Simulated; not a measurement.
Computed order of ionisation of dubnium. At each step one electron was removed from each of the four highest sub-shells of the ion before, moves of one valence electron (up to charge 6) and the configuration listed by NIST were tried, and the lowest configuration was kept. Calculated with a radial shooting solver on a logarithmic mesh with Libxc functionals: Dirac Kohn-Sham, PBE, spin-unpolarised, spherical densities, finite nucleus; Fermi nuclear charge, rms radius of each element as measured or else 0.836 A^(1/3) + 0.57 fm. Sub-shells are occupied by j as written (lower j first in brackets).

species,lowest configuration found,NIST configuration,margin to the next tried (eV),IE (eV),NIST IE (eV),kind
Db28+,"[Xe] 4f14 5d(3/2: 4, 5/2: 5)",same,25.039,874.51,872,theory
Db29+,"[Xe] 4f14 5d(3/2: 4, 5/2: 4)",same,25.508,911.35,908,theory
Db30+,"[Xe] 4f14 5d(3/2: 4, 5/2: 3)",same,25.982,948.56,948,theory
Db31+,"[Xe] 4f14 5d(3/2: 4, 5/2: 2)",same,26.460,986.11,985,theory
Db32+,"[Xe] 4f14 5d(3/2: 4, 5/2: 1)",same,26.944,1024.0,1022,theory
Db33+,"[Xe] 4f14 5d(3/2: 4, 5/2: 0)",same,27.432,1090.1,1089,theory
Db34+,"[Xe] 4f14 5d(3/2: 3, 5/2: 0)",same,142.53,1129.7,1126,theory
Db35+,"[Xe] 4f14 5d(3/2: 2, 5/2: 0)",same,143.06,1169.6,1168,theory
Db36+,"[Xe] 4f14 5d(3/2: 1, 5/2: 0)",same,143.57,1209.8,1207,theory
Db37+,[Xe] 4f14,-,144.06,1394.8,-,
Db38+,"[Kr] 4d10 4f14 5s2 5p(1/2: 2, 3/2: 3)",-,170.79,1436.5,-,
Db39+,"[Kr] 4d10 4f14 5s2 5p(1/2: 2, 3/2: 2)",-,173.03,1478.3,-,

Reference values: NIST Atomic Spectra Database (exp. = measured, semi-emp. = semi-empirical, theory = theoretical value adopted there). Spin polarisation and multiplet splitting are left out, so open shells lie too high by an amount that depends on their filling.

Beside tabulated values, note that spin-unpolarised runs miss the spin-polarisation part of the exchange energy of open shells.

Timing: 13 timed runs behind this took 0.14 to 0.17 s of wall time each (median 0.15 s), on one thread (processor not recorded).
